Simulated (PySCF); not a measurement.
**HOMO energy and vertical ionisation energy**

ωB97X-D3(BJ)/ma-def2-SVP single points (PySCF) on relaxed neutral molecules. The ionisation energy is the difference of two SCF energies at the neutral's structure.

| molecule | −ε(HOMO) / eV | vertical ionisation energy / eV |
| --- | --- | --- |
| 1-methoxynaphthalene, `COc1cccc2ccccc12` (C11H10O) | 8.00 | 7.74 |
| 4-tert-butylphenol, `CC(C)(C)c1ccc(O)cc1` (C10H14O) | 8.52 | 8.23 |
| anisole, `COc1ccccc1` (C7H8O) | 8.67 | 8.45 |
| `O=C1c2ccccc2-c2ccccc21` (C13H8O) | 8.91 | 8.58 |
| `CC(C)(C)c1ccc(C(=O)O)cc1` (C11H14O2) | 9.57 | 9.19 |
| phthalic anhydride, `O=C1OC(=O)c2ccccc21` (C8H4O3) | 10.84 | ? |
| `CC1COC(=O)OC1` (C5H8O3) | 10.94 | 10.87 |

**Question.** Fit a straight line to the complete rows and predict the ionisation energy of phthalic anhydride, `O=C1OC(=O)c2ccccc21` (C8H4O3).

**Answer.** IE = -0.778 + 1.057·(−ε) (6 points, rms 0.08 eV, correlation 0.997). At 10.84 this gives 10.68 eV; the calculation itself gave 10.59 eV, so the fit is off by 0.09.

(phthalic anhydride) Hardware: 1 thread of Arm Neoverse V1, shared with other jobs. Command: `OMP_NUM_THREADS=1 python redox_run.py task.json out`. Structures, frequencies and single points: 18 min.
